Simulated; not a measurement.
The numbers below are computed, except where a source is named.
All-electron atom: Rn III in [Hg] 6p4.

Level of theory: scalar-relativistic Kohn-Sham, LDA (Slater exchange, Perdew-Wang correlation), spin-polarised, spherical densities, finite nucleus; open shells are filled with parallel spins first (spin-orbit coupling, left out, can overturn this in heavy ions); Fermi nuclear charge, rms radius 5.6915 fm (a radial shooting solver on a logarithmic mesh with Libxc functionals).

Energy parts (Ry):
| part | energy |
|---|---|
| total | -47068.0276 |
| kinetic | 53917.5920 |
| electron-nucleus | -117949.7434 |
| Hartree | 17777.4770 |
| exchange-correlation | -813.3532 |

Orbitals (lengths in bohr, moments of r in powers of bohr):
| orbital | occ. | eigenvalue (Ry) | <r> |
|---|---|---|---|
| 1s up | 1 | -7239.393 | 0.01505 |
| 1s down | 1 | -7239.389 | 0.01505 |
| 2s up | 1 | -1319.733 | 0.06330 |
| 2s down | 1 | -1319.731 | 0.06330 |
| 2p up | 3 | -1120.297 | 0.05801 |
| 2p down | 3 | -1120.294 | 0.05801 |
| 3s up | 1 | -324.7685 | 0.1633 |
| 3s down | 1 | -324.7660 | 0.1633 |
| 3p up | 3 | -268.3486 | 0.1660 |
| 3p down | 3 | -268.3459 | 0.1660 |
| 3d up | 5 | -214.0578 | 0.1506 |
| 3d down | 5 | -214.0553 | 0.1506 |
| 4s up | 1 | -78.48053 | 0.3570 |
| 4s down | 1 | -78.47661 | 0.3570 |
| 4p up | 3 | -59.99395 | 0.3819 |
| 4p down | 3 | -59.98972 | 0.3819 |
| 4d up | 5 | -39.63447 | 0.3990 |
| 4d down | 5 | -39.62984 | 0.3990 |
| 4f up | 7 | -17.42761 | 0.4072 |
| 4f down | 7 | -17.42264 | 0.4071 |
| 5s up | 1 | -16.28944 | 0.7683 |
| 5s down | 1 | -16.27893 | 0.7682 |
| 5p up | 3 | -10.86708 | 0.8702 |
| 5p down | 3 | -10.85508 | 0.8697 |
| 5d up | 5 | -4.87559 | 1.075 |
| 5d down | 5 | -4.85251 | 1.071 |
| 6s up | 1 | -3.03765 | 1.806 |
| 6s down | 1 | -2.95554 | 1.800 |
| 6p up | 3 | -1.89241 | 2.236 |
| 6p down | 1 | -1.80249 | 2.248 |
| 7s up | 0 | -0.87465 | 4.090 |
| 7s down | 0 | -0.84332 | 4.182 |
| 5f up | 0 | -0.48338 | 3.226 |
| 5f down | 0 | -0.42865 | 3.588 |

The highest occupied level is 6p down at -24.524 eV. The spin density at the nucleus is -11.77 e/bohr^3 (1s -1.09, 2s 0.30, 3s 0.24, 4s -0.05, 5s -0.21, 6s -10.96). The density falls to 0.001 e/bohr^3 at r = 4.00 bohr. For comparison, the ionisation energy in NIST's Atomic Spectra Database is 29 eV (semi-empirical). In exact Kohn-Sham theory the highest level is minus the ionisation energy, but local and semilocal functionals leave it too shallow, through self-interaction and a potential that decays too fast; potentials with the right tail come closer.

Time and hardware: the run behind this took 0.32 s of wall time on one thread (processor not recorded).
